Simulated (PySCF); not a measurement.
Polarisability and C₆ of Bh⁶⁹⁺ (bohrium, charge +69)

[Kr] 4d2, high-spin 3F determinant. Computed with PySCF 2.14 in an uncontracted even-tempered set (17 s from 12 bohr⁻², ratio 2.5; 14 p from 16 bohr⁻², ratio 2.5; 8 d from 16 bohr⁻², ratio 2.5; 4 f from 66 bohr⁻², ratio 2.7; 3 g from 98 bohr⁻², ratio 2.7), with the spin-free X2C one-electron Hamiltonian (Gaussian nucleus). Coupled (time-dependent) response in atomic units; α is the mean over directions.

```json
{"method": "UHF", "mean α (bohr³)": "0.006222", "C₆ (like pair)": "0.0008443", "S(−4)": "1.035e-05"}
```

S(−4) is the Cauchy moment in α(ω) = α(0) + S(−4) ω² + …

Spin-orbit coupling is absent.

α(iu) at UHF:

| u (hartree) | α(iu) (bohr³) |
| --- | --- |
| 0 | 0.006222 |
| 3.00 | 0.006131 |
| 6.00 | 0.005874 |
| 12.0 | 0.005059 |
| 18.0 | 0.004164 |
| 24.0 | 0.003399 |
| 30.0 | 0.002805 |
| 45.0 | 0.001880 |
| 60.0 | 0.001390 |
| 90.0 | 0.0009029 |
| 150 | 0.0005145 |

For an ion, C₆ is the dispersion term alone; charge-induced terms of lower order in 1/R come first.

Spin-orbit coupling is strong in this species (close to jj coupling), so the high-spin LS determinant is a model state, not a physical level.
